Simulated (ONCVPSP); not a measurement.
**Scattering properties, ONCV potential for U (Z = 92)**

* Element: uranium (U)
* Generator: ONCVPSP 4.0.1
* Type: optimised norm-conserving Vanderbilt (ONCV)
* Functional: PBE
* Relativity: scalar-relativistic
* Frozen core: [Xe] 4f14 5d10 6s2
* Valence charge: 12
* Reference configuration: 5f3 6p6 6d1 7s1.5 7p0.5
* Partial waves: 7s: rc 3.10 bohr, ncon 3, nbas 6, qcut 1.7 1/bohr, 2 projectors, debl 0.8 Ha; 6p+7p: rc 3.10 bohr, ncon 3, nbas 7, qcut 5 1/bohr, 2 projectors; 6d: rc 4.00 bohr, ncon 4, nbas 8, qcut 3.5 1/bohr, 2 projectors, debl 2.3 Ha; 5f: rc 1.65 bohr, ncon 4, nbas 8, qcut 10.5 1/bohr, 2 projectors, debl 3.2 Ha
* Local potential: polynomial inside 1.10 bohr (lpopt 5, dvloc0 4 Ha)
* Core correction: Teter function, fcfact 5, rcfact 1.15

The phase is arctan(r·R′/R) of the radial function R(r), unwrapped; energies in Ha, scanned from -2 to 5 Ha. A pole is an energy at which the radial function vanishes at the test radius. The pseudo phase is shifted by a multiple of π to meet the all-electron one at the reference energy, and phase errors are pseudo minus all-electron; the curves can meet again beyond the range given. Levels narrower than the energy grid can be missing from the lists of poles. Where the grid stepped over a known ghost or core level, its pole and its step of π were put in at the level’s energy.

```json
{"channel": "s", "radius (bohr)": "3.14", "reference energy (Ha)": "-0.17", "poles, all-electron": "-1.76, 1.00, 4.69", "poles, pseudo": "-1.50, 0.99, 2.75", "unbroken range about the reference energy with phases within 0.05 rad": "-1.5 to 1.7", "phase error 1 Ha above the reference energy (rad)": "-0.000"}
{"channel": "p", "radius (bohr)": "3.14", "reference energy (Ha)": "-0.05", "poles, all-electron": "-0.79, 1.82", "poles, pseudo": "-1.45, -0.79, 1.80", "unbroken range about the reference energy with phases within 0.05 rad": "-1.4 to 2.8", "phase error 1 Ha above the reference energy (rad)": "-0.001"}
{"channel": "d", "radius (bohr)": "4.07", "reference energy (Ha)": "-0.11", "poles, all-electron": "0.03, 1.45, 3.73", "poles, pseudo": "0.03, 1.46, 3.86", "unbroken range about the reference energy with phases within 0.05 rad": "below 0.4", "phase error 1 Ha above the reference energy (rad)": "+0.012"}
{"channel": "f", "radius (bohr)": "1.68", "reference energy (Ha)": "-0.15", "poles, all-electron": "0.80", "poles, pseudo": "0.80", "unbroken range about the reference energy with phases within 0.05 rad": "the whole range", "phase error 1 Ha above the reference energy (rad)": "+0.000"}
```

Note: ghosts flagged at negative energy: s at -284.0 eV, s at -41.1 eV, p at -39.5 eV; GHOST(+) flagged for d at 382.8 eV. A true bound ghost makes a file unfit for plane-wave use.

Phases in the f channel:

| E (Ha) | all-electron | pseudo |
| --- | --- | --- |
| -1.98 | 1.077 | 1.077 |
| -1.80 | 1.027 | 1.027 |
| -1.62 | 0.962 | 0.962 |
| -1.44 | 0.874 | 0.874 |
| -1.26 | 0.748 | 0.748 |
| -1.08 | 0.561 | 0.561 |
| -0.90 | 0.280 | 0.280 |
| -0.72 | -0.110 | -0.110 |
| -0.54 | -0.531 | -0.531 |
| -0.36 | -0.867 | -0.867 |
| -0.18 | -1.097 | -1.097 |
| 0.00 | -1.250 | -1.250 |
| 0.18 | -1.358 | -1.358 |
| 0.36 | -1.438 | -1.438 |
| 0.54 | -1.500 | -1.500 |
| 0.72 | -1.552 | -1.552 |
| 0.90 | -1.596 | -1.596 |
| 1.08 | -1.635 | -1.635 |
| 1.26 | -1.672 | -1.672 |
| 1.44 | -1.707 | -1.707 |
| 1.62 | -1.743 | -1.743 |
| 1.80 | -1.780 | -1.780 |
| 1.98 | -1.820 | -1.820 |
| 2.16 | -1.864 | -1.864 |
| 2.34 | -1.915 | -1.915 |
| 2.52 | -1.976 | -1.976 |
| 2.70 | -2.051 | -2.051 |
| 2.88 | -2.147 | -2.147 |
| 3.06 | -2.274 | -2.274 |
| 3.24 | -2.446 | -2.446 |
| 3.42 | -2.681 | -2.681 |
| 3.60 | -2.980 | -2.980 |
| 3.78 | -3.310 | -3.310 |
| 3.96 | -3.611 | -3.610 |
| 4.14 | -3.846 | -3.845 |
| 4.32 | -4.018 | -4.017 |
| 4.50 | -4.143 | -4.143 |
| 4.68 | -4.237 | -4.236 |
| 4.86 | -4.308 | -4.308 |

The phases are scanned on a grid, which can step over a narrow ghost, so a range of agreement may be shorter than given.

Timing: the ONCVPSP run behind this took 8.4 s of wall time on one thread (processor not recorded).
